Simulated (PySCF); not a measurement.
Precursor series Zn N(CH3)2-Br. Gas-phase values, no solvent. One relaxed conformer stands for each flexible species; it need not be the lowest.

The LUMO from two functionals at the same geometries (TPSS-D3(BJ)/def2-SVP), both in PySCF: PBE-D3(BJ)/def2-TZVP and TPSSh-D3(BJ)/def2-TZVP. 

```tsv
species	PBE-D3(BJ)/def2-TZVP (eV)	TPSSh-D3(BJ)/def2-TZVP (eV)
0 of 2 N(CH3)2 replaced by Br ([Zn(N(CH3)2)2])	-1.10	-0.56
1 of 2 N(CH3)2 replaced by Br	-1.89	-1.36
2 of 2 N(CH3)2 replaced by Br ([Zn(Br)2])	-2.74	-2.22
```

Over these rows, drawn at random from the members with no instability flagged (it was tested for open shells, ions and some series alone), PBE minus TPSSh-D3(BJ): mean -0.53 eV, from -0.54 eV to -0.51 eV.
